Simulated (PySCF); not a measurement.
Orbital gap (eV) of eight silicon and germanium compounds: PBE beside r2SCAN, computed with PySCF for isolated molecules in the bases named; differences from unrounded values. The eight are the first of their class met in an unordered collection, after screening for sound electronic states; none was chosen by its value. Each molecule has one DFT geometry for both levels.

```json
[
 {"molecule": "C4H10Si2, SMILES C=C[SiH2]/C=C/[SiH3]", "basis": "def2-TZVP", "r2SCAN": "5.03", "PBE": "4.66", "difference": "-0.37"},
 {"molecule": "C3H6OSi, SMILES [SiH3][C@@H]1C=CO1", "basis": "def2-TZVP", "r2SCAN": "5.26", "PBE": "4.83", "difference": "-0.43"},
 {"molecule": "CH₆O₃Si₂, SMILES O=C([SiH2]O)[SiH2]O", "basis": "def2-TZVP", "r2SCAN": "2.67", "PBE": "2.31", "difference": "-0.36"},
 {"molecule": "C2H5FO2Si, SMILES C[Si@H](F)OC=O", "basis": "def2-TZVP", "r2SCAN": "5.94", "PBE": "5.32", "difference": "-0.62"},
 {"molecule": "Ge(AsH2)(F)3 (AsF3GeH2), SMILES [F][Ge]([F])([F])[AsH2]", "basis": "def2-TZVP", "r2SCAN": "5.90", "PBE": "5.36", "difference": "-0.54"},
 {"molecule": "CH5ClFNSi, SMILES F[Si@H](Cl)CN", "basis": "def2-TZVP", "r2SCAN": "5.76", "PBE": "5.05", "difference": "-0.71"},
 {"molecule": "C₂H₈ClNSi, SMILES [SiH](Cl)(CC)N", "basis": "def2-TZVP", "r2SCAN": "7.17", "PBE": "6.23", "difference": "-0.94"},
 {"molecule": "CH12N2Si3, SMILES N[SiH](N)C[SiH2][SiH3]", "basis": "def2-TZVP", "r2SCAN": "5.83", "PBE": "5.24", "difference": "-0.58"}
]
```

PBE lies below r2SCAN in 8 and above it in 0 of the eight; the mean signed difference is -0.57 and the largest -0.94 eV.
